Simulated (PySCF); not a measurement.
**Two-component Hartree-Fock for Np⁹¹⁺ (neptunium, charge +91)**

Start: 1s2. Calculated with PySCF 2.14 in an even-tempered Gaussian basis (14 s from 380 bohr⁻², ratio 2.4; 12 p from 500 bohr⁻², ratio 2.4; 3 d from 1500 bohr⁻², ratio 2.6; 3 f from 2300 bohr⁻², ratio 2.6): generalised Hartree-Fock with the X2C-1e Hamiltonian and a Gaussian nucleus; one run each with spin-orbit coupling (SO) switched off, then screened by Boettger's factors.

| spinor shell | electrons | ε, spin-free (eV) | ε, screened SO (eV) | weight of nominal j (screened SO) | rms radius, screened SO (bohr) |
| --- | --- | --- | --- | --- | --- |
| 1s1/2 | 2 | -133333.7 | -133333.7 | 1.000 | 0.0149 |

```tsv
quantity	spin-free	screened SO
E (hartree)	-9878.55568	-9878.55568
M_J	0	0
⟨J²⟩	0.000	0.000
⟨L²⟩	0.000	0.000
⟨S²⟩	0.000	0.000
```

Breit and QED terms are absent; they matter most for the inner s and p1/2 levels.

Densities and radii are taken from the X2C orbitals without a picture-change correction, which distorts them close to the nucleus.

Without spin-orbit coupling the j labels of p, d and f shells carry no meaning; the spin-free column gives the mean over the occupied spinors of each nl shell.
